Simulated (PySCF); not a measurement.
H$_{2}$BO$_{2}$, charge +1, singlet, geometry from GFN2-xTB (a state made from the parent by changing its charge); B3LYP/def2-SV(P) (PySCF).

PySCF was given this input:
```python
from pyscf import gto, scf, dft

mol = gto.Mole()
mol.atom = '''
    O     1.148750    0.114393   -0.405062
    B     0.000000    0.000000   -0.000000
    O    -1.148750   -0.114393    0.405062
    H     2.047543    0.127247   -0.729182
    H    -2.047543   -0.127247    0.729182
'''
mol.basis = 'def2-sv(p)'
mol.charge = 1
mol.spin = 0
mol.verbose = 4
mol.build()

mf = dft.RKS(mol)
mf.xc = 'b3lyp'
mf.grids.atom_grid = (30, 110)
mf.kernel()
```

What the program printed (banner, timings and long lists left out):

```
PySCF version 2.14.0

[INPUT] verbose = 4
[INPUT] num. atoms = 5
[INPUT] num. electrons = 22
[INPUT] charge = 1
[INPUT] spin (= nelec alpha-beta = 2S) = 0
[INPUT] symmetry False subgroup None
[INPUT] Mole.unit = angstrom
[INPUT] Symbol           X                Y                Z      unit          X                Y                Z       unit  Magmom
[INPUT]  1 O      1.148750000000   0.114393000000  -0.405062000000 AA    2.170822885594   0.216171440567  -0.765456243469 Bohr   0.0
[INPUT]  2 B      0.000000000000   0.000000000000   0.000000000000 AA    0.000000000000   0.000000000000   0.000000000000 Bohr   0.0
[INPUT]  3 O     -1.148750000000  -0.114393000000   0.405062000000 AA   -2.170822885594  -0.216171440567   0.765456243469 Bohr   0.0
[INPUT]  4 H      2.047543000000   0.127247000000  -0.729182000000 AA    3.869295498270   0.240461980173  -1.377954274963 Bohr   0.0
[INPUT]  5 H     -2.047543000000  -0.127247000000   0.729182000000 AA   -3.869295498270  -0.240461980173   1.377954274963 Bohr   0.0

nuclear repulsion = 62.3468758937575
number of shells = 22
number of NR pGTOs = 80
number of NR cGTOs = 46
basis = def2-sv(p)
ecp = {}

******** <class 'pyscf.dft.rks.RKS'> ********
method = RKS
initial guess = minao
damping factor = 0
level_shift factor = 0
DIIS = <class 'pyscf.scf.diis.CDIIS'>
diis_start_cycle = 1
diis_space = 8
diis_damp = 0
SCF conv_tol = 1e-09
SCF conv_tol_grad = None
SCF max_cycles = 50
direct_scf = True
direct_scf_tol = 1e-13
XC library pyscf.dft.libxc version 7.1.2
    S. Lehtola, C. Steigemann, M. J. T. Oliveira, and M. A. L. Marques,  SoftwareX 7, 1–5 (2018)
XC functionals = b3lyp
    P. J. Stephens, F. J. Devlin, C. F. Chabalowski, and M. J. Frisch,  J. Phys. Chem. 98, 11623 (1994)
radial grids:
    Treutler-Ahlrichs [JCP 102, 346 (1995); DOI:10.1063/1.469408] (M4) radial grids

becke partition: Becke, JCP 88, 2547 (1988); DOI:10.1063/1.454033
pruning grids: <function nwchem_prune>
grids dens level: 3
symmetrized grids: False
atomic radii adjust function: <function treutler_atomic_radii_adjust>
User specified grid scheme (30, 110)
small_rho_cutoff = 0
Set gradient conv threshold to 3.16228e-05
Initial guess from minao.
tot grids = 12288
init E= -176.933581080514
  HOMO = -0.48062031495646  LUMO = -0.0528457306220562  gap/eV = 11.64034
cycle= 1 E= -176.029358415107  delta_E= 0.904  |g|= 0.76  |ddm|= 2.54
  HOMO = -0.519530407685343  LUMO = -0.194271777415683  gap/eV = 8.85074
cycle= 2 E= -175.910820074796  delta_E= 0.119  |g|= 1.11  |ddm|= 1.02
  HOMO = -0.639912801672282  LUMO = -0.217890157120443  gap/eV = 11.48382
cycle= 3 E= -176.129202057705  delta_E= -0.218  |g|= 0.0578  |ddm|= 0.632
  HOMO = -0.640812662888239  LUMO = -0.21926420852008  gap/eV = 11.47092
cycle= 4 E= -176.129888379608  delta_E= -0.000686  |g|= 0.0121  |ddm|= 0.0599
  HOMO = -0.638286185590684  LUMO = -0.217650523475177  gap/eV = 11.44608
cycle= 5 E= -176.129922155616  delta_E= -3.38e-05  |g|= 0.000548  |ddm|= 0.0167
  HOMO = -0.63836732626304  LUMO = -0.21769881562581  gap/eV = 11.44697
cycle= 6 E= -176.129922224977  delta_E= -6.94e-08  |g|= 0.000146  |ddm|= 0.000655
  HOMO = -0.638368171493451  LUMO = -0.217694459297539  gap/eV = 11.44711
cycle= 7 E= -176.129922229268  delta_E= -4.29e-09  |g|= 1.51e-05  |ddm|= 0.000148
  HOMO = -0.638368894704554  LUMO = -0.217694332119481  gap/eV = 11.44714
cycle= 8 E= -176.129922229308  delta_E= -3.92e-11  |g|= 1.34e-06  |ddm|= 1.29e-05
  HOMO = -0.638369166710582  LUMO = -0.217694396361244  gap/eV = 11.44714
Extra cycle  E= -176.129922229307  delta_E= 1.71e-13  |g|= 1.13e-06  |ddm|= 1.44e-06
converged SCF energy = -176.129922229307
```
